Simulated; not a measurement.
## Four-centre ligand exchange

Start structure (CH$_{8}$OSn, singlet), relaxed at PBE0-D4/def2-TZVP:

```tsv
atom	x (Å)	y (Å)	z (Å)
Sn1	-0.8343	-0.3458	-0.8308
C2	-0.3300	1.5483	0.0123
H3	0.4883	-1.0368	-1.6698
H4	-1.3738	-1.4465	0.3640
H5	-2.1119	-0.1573	-1.9628
H6	2.1523	-1.4675	0.6216
O7	1.5966	-1.0063	1.2547
H8	-1.1962	1.9736	0.5194
H9	0.4793	1.4037	0.7263
H10	-0.0093	2.2328	-0.7732
H11	1.1389	-1.6982	1.7385
```

The step: CH₆Sn ([CH3][SnH3]) + H₂O → SnH₄O ([OH][SnH3]) + CH₄; bonds formed: Sn1–O7, C2–H6; bonds broken: Sn1–C2, H6–O7. Computed with an electronic-structure code (basis: def2-TZVPP and def2-QZVPP); correlated methods freeze the cores. Filled d shells of the heavier atoms are correlated. Core potentials replace the inner electrons of the atoms past krypton. The def2 sets are not built for correlating such inner shells, so the correlated values are less sure here. Extrapolation: Hartree–Fock as exp(−7.88 √X), correlation as X^−2.97. Energies below are by CCSD(T) at an estimated basis limit (MP2 extrapolated from triple and quadruple zeta, plus CCSD(T) − MP2 in triple zeta).

Question: What are the electronic barrier and the energy of the step, from the start structure to the end structure? (To be estimated.)

Answer: By the calculation: Barrier 43.26 kcal/mol; step energy -6.84 kcal/mol (downhill); reverse barrier, their difference, 50.10 kcal/mol. Barrier and step energy count from the start structure, the reverse barrier from the end structure.

The saddle point: One imaginary mode of 1320i cm⁻¹.
| pair | start (Å) | saddle (Å) | end (Å) |
| --- | --- | --- | --- |
| Sn1–O7 | 3.27 | 2.19 | 1.97 |
| C2–H6 | 3.95 | 1.45 | 1.09 |
| Sn1–C2 | 2.13 | 2.52 | 3.89 |
| H6–O7 | 0.96 | 1.18 | 2.62 |

Zero-point energy (harmonic, PBE0-D4): ZPE is 49.67 kcal/mol at the start and 47.58 kcal/mol at the saddle, so the barrier goes from 43.26 to 41.17 kcal/mol.

The T1 diagnostic stays at or below 0.014.

Labels in which every atom is bracketed show which atoms are joined, not bond orders.

For scale, one of the runs: CCSD(T)/def2-TZVPP, 224 basis functions (an equivalent command: `dft run in.yaml --threads 4`). Hardware: 4 CPU threads, shared host. Wall time 2.3 min; peak host memory 4.1 GiB.
